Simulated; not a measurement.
Species: Mt. Configuration: [Hg] 5f14 6p5.5 6d7 7s2 7p0.5 (fractional occupations, a model configuration). Method: scalar-relativistic Kohn-Sham, BLYP, spin-polarised, spherical densities, finite nucleus; open shells are filled with parallel spins first (spin-orbit coupling, left out, can overturn this in heavy ions); Fermi nuclear charge, rms radius 6.02 fm (estimated from 0.836 A^(1/3) + 0.57 fm); computed with a radial shooting solver on a logarithmic mesh with Libxc functionals.

Local quantities along the radius. ELF = 1/(1 + alpha^2) is the electron localisation function; alpha = (tau - tau_W)/tau_unif compares the Pauli kinetic energy density with that of the uniform gas (summed over spins); -r V(r) is the screened charge that the Kohn-Sham potential of spin up presents (atomic units); 4 pi r^2 rho is in e/bohr; s = |grad rho|/(2 (3 pi^2)^(1/3) rho^(4/3)) is the reduced gradient. tau is taken from the large components.

r (bohr)	ELF	alpha	-r V(r)	4 pi r^2 rho	s
0.001246	1.000	0.02204	108.0	71.46	0.8828
0.001729	0.999	0.03053	107.5	95.86	0.7975
0.002419	0.998	0.04604	106.9	123.6	0.7454
0.003359	0.994	0.07580	106.1	149.2	0.7274
0.004662	0.981	0.1409	105.0	166.3	0.7401
0.006524	0.914	0.3058	103.6	168.1	0.7752
0.009057	0.669	0.7027	101.7	154.9	0.7815
0.01257	0.368	1.310	99.32	143.0	0.6324
0.01759	0.400	1.225	96.14	159.2	0.3554
0.02442	0.669	0.7029	92.24	203.9	0.2925
0.0339	0.743	0.5876	87.36	225.9	0.4039
0.04744	0.473	1.055	81.25	192.4	0.4709
0.06586	0.393	1.244	74.15	185.9	0.2371
0.09143	0.682	0.6835	66.04	224.3	0.2547
0.1279	0.499	1.002	56.75	179.8	0.4232
0.1776	0.414	1.189	47.14	155.5	0.1777
0.2465	0.706	0.6455	37.59	166.4	0.3087
0.345	0.360	1.334	28.45	86.53	0.5122
0.4789	0.529	0.9441	20.52	69.33	0.2039
0.6648	0.600	0.8163	13.63	57.00	0.3995
0.9303	0.446	1.115	8.397	29.48	0.4995
1.291	0.499	1.002	5.039	15.35	0.5693
1.793	0.451	1.103	2.905	7.322	0.6941
2.509	0.439	1.131	1.634	3.135	0.9140
3.483	0.321	1.456	0.9637	1.026	1.481
4.835	0.106	2.898	0.6191	0.2310	2.505
6.765	0.045	4.618	0.3916	0.04321	3.989
9.391	0.016	7.967	0.2724	0.007116	7.641
13.04	0.001	30.08	0.1910	0.0006062	20.68

On this mesh the ELF has minima near r = 0.015, 0.056, 0.15, 0.40, 0.93 bohr, which separate the shells, and maxima near 0.029 (0.75), 0.091 (0.68), 0.25 (0.71), 0.57 (0.65), 1.3 (0.50).

Self-consistent cycle (total energy in hartree, residual of the potential): 1: -43589.38675, 2e+01; 2: -43593.51826, 1e+01; 3: -43591.05174, 2e+00; 4: -43590.03042, 2e-01; 5: -43590.03582, 2e-02; 6: -43590.04160, 9e-03; 7: -43590.04162, 3e-03; 8: -43590.04160, 8e-04; 9: -43590.04163, 2e-04; 10: -43590.04163, 3e-05; 11: -43590.04163, 1e-05; 12: -43590.04163, 1e-07; 13: -43590.04163, 7e-08; 14: -43590.04163, 1e-08.

Run time: the calculation behind this took 0.39 s (wall time) on one thread of Arm Neoverse V2. The host was shared with other jobs, which can slow a run.
